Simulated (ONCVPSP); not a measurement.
Plane-wave convergence, ONCV potential for Ni (Z = 28)

```
Element                 : nickel (Ni)
Generator               : ONCVPSP 4.0.1
Type                    : optimised norm-conserving Vanderbilt (ONCV)
Functional              : PBE
Relativity              : scalar-relativistic
Frozen core             : [Ar]
Valence charge          : 10
Reference configuration : 3d8 4s1 (charge +1)
Partial waves           : 4s: rc 1.90 bohr, ncon 5, nbas 10, qcut 3.7 1/bohr, 2 projectors, debl 3.2 Ha; p scattering state at 0.12 Ha: rc 1.55 bohr, ncon 3, nbas 7, qcut 6 1/bohr, 1 projector; 3d: rc 1.15 bohr, ncon 3, nbas 8, qcut 13.3 1/bohr, 2 projectors, debl 0.4 Ha
Local potential         : polynomial inside 1.00 bohr (lpopt 5, dvloc0 6 Ha)
Core correction         : Teter function, fcfact 5.75, rcfact 1.15
```

In the d channel the program set the typed energies aside and used -0.659, 0.250 Ha.

Problem. For each optimised wave give the share of its norm inside rc, the residual kinetic energy above qcut (Ha) and the cutoffs (Ha) for errors of 10, 1, 0.1 and 0.01 mHa per electron.

Solution.

```csv
wave,norm inside rc,residual KE,10 mHa,1 mHa,0.1 mHa,0.01 mHa
4s,0.258,1.9e-04,3.6,5.5,10.5,72.7
s projector 2,0.103,1.8e-02,7.8,63.3,102.3,112.4
p projector 1,0.039,3.2e-04,1.8,14.8,58.5,not reached
3d,0.705,2.7e-06,58.1,68.5,77.1,83.7
d projector 2,0.066,6.8e-07,48.5,62.1,72.6,80.4
```

The occupied waves need 69 Ha and 77 Ha for 1 and 0.1 mHa. Note: no bound ghost flagged; GHOST(+) flagged for p at 40.8 eV, s at 47.5 eV.

The ONCVPSP run behind this took 4.2 s of wall time on one thread (processor not recorded). The command was `oncvpsp.x < Ni.dat > Ni.out`.
